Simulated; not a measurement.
Reactions of C3H2FN, SMILES `N#CC=CF`.

Calculated with an electronic-structure code (gas phase, PBE0-D4/def2-TZVP geometries, no zero-point term in ΔE). CBS: MP2 limit from def2 TZ/QZ plus the TZ coupled-cluster correction, frozen cores. This one scheme is used for every species. Double bonds are as drawn, so ΔE can hold a change between cis and trans. Each species was taken in one conformer, which may not be the lowest.

(1) Order these by ΔE at CCSD(T)/CBS, lowest first. (Best estimate.)
A. `N#C/C=C/F` + `[SiH3]S` → `N#CS[SiH3]` + `C=CF`
B. `N#C/C=C/F` + `F/C=C/F` → `F/C=C/C(F)=C\F` + `C#N`
C. `N#C/C=C/F` + `C[SiH](F)F` → `C[Si](F)(F)C#N` + `C=CF`
D. `N#C/C=C/F` + SiH₄ → `F/C=C/[SiH3]` + `C#N`

Largest T1 diagnostic: 0.014, for `C#N`.

Answers

(1) C (-48.0 kJ/mol), D (-17.4 kJ/mol), B (-5.8 kJ/mol), A (+26.5 kJ/mol).

Wall-clock times of runs on species here: PBE0-D4/def2-TZVP vibrational analysis (11 runs), 3.6 s to 2.9 min each. They ran on 2 to 4 threads of various AMD EPYC, Arm Neoverse and Intel Xeon processors (where recorded). Some shared hosts; development build.
